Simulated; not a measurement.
Reactions of C₂H₅NSi (`C#CN[SiH3]`).

Gas-phase electronic energies from the program, PBE0-D4/def2-TZVP geometries. CCSD(T)/CBS adds triple-zeta CCSD(T) − MP2 to the extrapolated MP2 energy (def2 sets, frozen cores). This one scheme is used for every species, atoms too. DFT in def2-TZVPP. No spin–orbit coupling; open shells (•) take unrestricted orbitals. Spin–orbit coupling would lower the free atoms: a little for C, Si. Bonds to Br are less sure, by a few kJ/mol each and by 10 to 20 or more in all where they break to atoms, as the def2 sets lack core-valence functions. Scalar relativity is left out up to krypton. Each species was taken in one conformer, which may not be the lowest.

```tsv
reaction	PBE0-D4 (kJ/mol)	CCSD(T)/CBS(def2) (kJ/mol)
`C#CN[SiH3]` + silanol → disiloxane + `C#CN`	-51	-54
`C#CN[SiH3]` + `[CH3][AlH][SiH3]` → `[CH3][Al]([SiH3])[SiH3]` + `C#CN`	25	41
`C#CN[SiH3]` → 2 C• + 5 H• + N• + Si•	3335	3328
`C#CN[SiH3]` + `[OH][Al]([OH])[Br]` → `[OH][Al]([Br])[O][SiH3]` + `C#CN`	-53	-57
`C#CN[SiH3]` → `C#C[SiH2]N`	-81	-99
`C#CN[SiH3]` + `N=CO` → `C#COC=N` + `N[SiH3]`	67	62
`C#CN[SiH3]` → `C#CN` + `[SiH2]`	292	286
`C#CN[SiH3]` + `CCBS` → `CCBS[SiH3]` + `C#CN`	-7	-1
`C#CN[SiH3]` + `BSC=O` → `O=CSB[SiH3]` + `C#CN`	55	68
`C#CN[SiH3]` → `C1=C[SiH2]N1`	-94	-78
```

Largest T1 diagnostic: 0.018, for `BSC=O`.

Wall times of runs on species here: PBE0-D4/def2-TZVP vibrational analysis (17 runs), 0.9 s to 4.3 min each. They ran on 2 to 4 threads of various AMD EPYC, Arm Neoverse and Intel Xeon processors (where recorded), plus one NVIDIA H100 GPU for one of the runs. Some shared hosts and GPUs; development build.
